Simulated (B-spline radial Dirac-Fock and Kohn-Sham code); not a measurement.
# Magnetic form factor of the 5d shell of No³³⁺

System: nobelium as No³³⁺ in the configuration [Xe] 4f14 5d1.

Method: Dirac-Fock orbitals of the configuration average with a finite nucleus. Computed with a radial finite-basis atomic code. ⟨j_K⟩ is the integral of the 5d radial density with the spherical Bessel function j_K(4πsr), s = sin θ/λ.

```tsv
s (Å⁻¹)	⟨j0⟩	⟨j2⟩	⟨j4⟩
0	1.0000	0.0000	0.0000
0.09	0.9751	0.0099	0.0000
0.11	0.9630	0.0147	0.0001
0.12	0.9561	0.0174	0.0001
0.15	0.9321	0.0268	0.0002
0.17	0.9135	0.0340	0.0004
0.2	0.8820	0.0462	0.0008
0.23	0.8464	0.0596	0.0013
0.27	0.7936	0.0792	0.0024
0.31	0.7358	0.1000	0.0041
0.36	0.6583	0.1268	0.0070
0.42	0.5610	0.1583	0.0122
0.49	0.4471	0.1914	0.0206
0.57	0.3236	0.2210	0.0334
0.66	0.2021	0.2406	0.0512
0.77	0.0876	0.2424	0.0758
0.9	0.0050	0.2165	0.1041
1.05	-0.0284	0.1615	0.1280
1.22	-0.0148	0.0908	0.1363
1.42	0.0246	0.0257	0.1197
```

Radial moments of the shell: ⟨r²⟩ = 0.4215, ⟨r⁴⟩ = 0.2452, ⟨r⁶⟩ = 0.1794 in powers of bohr.
